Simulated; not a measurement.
Reaction (ligand exchange at a Ge–N bond): `C=CC[NH][GeH3]` + silanol → `[SiH3][O][GeH3]` + `C=CCN`

Isolated molecules relaxed with PBE0-D4/def2-TZVP; ΔE leaves out vibrations. CBS: MP2 limit from def2 TZ/QZ plus the TZ coupled-cluster correction, frozen cores. For Ge outer-core shells are correlated without core-valence functions, which leaves a few kJ/mol of doubt a bond. Scalar relativity is left out up to krypton. Each species was taken in one conformer, which may not be the lowest.

| level | ΔE (kJ/mol) |
| --- | --- |
| HF/CBS(def2) | -46.1 |
| MP2/CBS(def2) | -25.3 |

What does CCSD(T)/CBS give? (Estimate.)

Computed: -27.9 kJ/mol. The listed levels differ from it by -18.2, 2.6 kJ/mol.

Largest T1 diagnostic among the species: 0.012.

In def2-TZVPP, CCSD(T) changes the Hartree–Fock value by +14.7 kJ/mol (the triples alone add +2.0 kJ/mol) and MP2 changes it by +17.3 kJ/mol. From BLYP to BHLYP (50 % exact exchange), in def2-TZVPP and without D4, ΔE moves by −4.3 kJ/mol. At CCSD(T), def2-SVP lies −5.7 kJ/mol from the extrapolated value and def2-TZVPP −1.7 kJ/mol.

CCSD(T)/CBS has its own doubt, a few kJ/mol and more with outer-core shells, so smaller differences from it don't rank the levels.

Wall times of runs on species here (6 to 14 atoms): PBE0-D4/def2-TZVPP single point (4 runs), 1 to 4.9 s each; PBE0-D4/def2-TZVP vibrational analysis (4 runs), 22 s to 4.9 min each. They ran on 2 to 4 threads of Intel Xeon Platinum 8259CL (where recorded). Some hosts were shared, and the program was a development build.
